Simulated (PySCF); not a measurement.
# Two-dimensional NMR puzzle

Compound of formula C4H10N2O3Si. Correlations simulated from computed shifts and the bond graph:

HSQC (one-bond C–H):
```tsv
δH	δC
4.50	50.8
3.85	52.8
```

HMBC (two and three bonds, from the bond graph):
```tsv
δH	δC
4.50	121.9
```

Carbons without hydrogens: δ 121.9.

[PySCF 2.14.0 with density-fitted response routines: PBE0/pcSseg-1 with gauge-including orbitals; coordinates at the GFN2-xTB level; rapidly exchanging positions averaged; isolated molecule; one conformer; non-relativistic Hamiltonian]

δ = σ(ref) − σ, references computed at the same level: TMS for $^{1}$H and $^{13}$C.

Exchangeable hydrogens are left out of these lists.

**Question.** Assemble the structure.

**Answer.** SMILES CO[Si](N)(OC)OCC#N.

Mapped SMILES: `[CH3:1][O:2][Si:3]([NH2:4])([O:5][CH3:6])[O:7][CH2:8][C:9]#[N:10]` (H(Xn): hydrogen on atom n).

δC 121.9 is C9, a nitrile carbon. δC 52.8 is C1/C6, a methyl carbon bonded to O (δH 3.85). δC 50.8 is C8, an sp3 CH2 bonded to O, α to a nitrile (δH 4.50). HMBC from δH 4.50 reaches the proton-free carbon C9.

The data come from this structure; uniqueness wasn't tested.

OH/NH shifts are gas-phase values; hydrogen bonding in solution moves them, usually downfield. Shifts are as computed. Against solution values, carbons near 30 ppm lie about +3 ppm off and those near 130 ppm about +5 ppm. Of 1211 compounds with measured shifts, 218 miss one by over three times the rms of a fit or turn the order of signals round; such compounds aren't used in these exercises.

Time and hardware: the PBE0/pcSseg-1 NMR shielding run behind this (20 atoms in its input) took 47 s (wall time) on one thread (processor not recorded).
